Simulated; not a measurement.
Reactions of C$_{3}$H$_{8}$Si$_{2}$, SMILES `C#C[SiH2]C[SiH3]`.

Calculated with an electronic-structure code (gas phase, PBE0-D4/def2-TZVP geometries, no zero-point term in ΔE). CCSD(T)/CBS adds triple-zeta CCSD(T) − MP2 to the extrapolated MP2 energy (def2 sets, frozen cores). This one scheme is used for every species, atoms too. DFT in def2-TZVPP. Open shells (•) are unrestricted, without spin–orbit coupling. Spin–orbit coupling would lower the free atoms: a little for C, Si. Elements past krypton have def2 core potentials. Bonds to I, Se are less sure, by a few kJ/mol each and by 10 to 20 or more in all where they break to atoms, as the def2 sets lack core-valence functions. Scalar relativity is left out up to krypton. Each species was taken in one conformer, which may not be the lowest.

| reaction | CCSD(T)/CBS(def2) (kcal/mol) |
| --- | --- |
| `C#C[SiH2]C[SiH3]` + NH₃ → `C#C[SiH2]N` + `C[SiH3]` | -10.1 |
| `C#C[SiH2]C[SiH3]` → `C=C=C([SiH3])[SiH3]` | 9.0 |
| `C#C[SiH2]C[SiH3]` → 3 C• + 8 H• + 2 Si• | 1139.6 |
| `C#C[SiH2]C[SiH3]` + H₂Se → `[SiH3]C[SeH]` + `C#C[SiH3]` | 13.3 |
| `C#C[SiH2]C[SiH3]` + `C=O` → `C#C[SiH2]C=O` + `C[SiH3]` | 6.3 |
| `C#C[SiH2]C[SiH3]` + CH₃OH → `C#C[SiH2]CO` + `C[SiH3]` | 4.8 |
| `C#C[SiH2]C[SiH3]` + H₂S → `C#C[SiH2]S` + `C[SiH3]` | ? |
| `C#C[SiH2]C[SiH3]` + HI → `[SiH3]C[SiH2]I` + `C#C` | -13.1 |
| `C#C[SiH2]C[SiH3]` → `C=C1C[SiH]1[SiH3]` | ? |
| `C#C[SiH2]C[SiH3]` → `C#CC([SiH3])[SiH3]` | ? |

(1) Fill in the missing values. (An estimate is asked.)

Largest T1 diagnostic: 0.015, for `C#C[SiH2]C=O`.

Answers

(1) The program gave: `C#C[SiH2]C[SiH3]` + H₂S → `C#C[SiH2]S` + `C[SiH3]`: -11.5 kcal/mol; `C#C[SiH2]C[SiH3]` → `C=C1C[SiH]1[SiH3]`: +19.6 kcal/mol; `C#C[SiH2]C[SiH3]` → `C#CC([SiH3])[SiH3]`: +14.9 kcal/mol.

Wall times of runs on species here (2 to 13 atoms): PBE0-D4/def2-TZVPP single point (19 runs), 0.25 to 4.1 s each; PBE0-D4/def2-TZVP relaxation (19 runs), 0.6 to 65 s each; PBE0-D4/def2-TZVP vibrational analysis (16 runs), 2.9 s to 3.4 min each; CCSD(T)/def2-TZVPP single point (19 runs), 0.3 s to 4.3 min each. They ran on 2 to 4 threads of various AMD EPYC, Arm Neoverse and Intel Xeon processors (where recorded). Some hosts were shared with other jobs. The program was a development build.
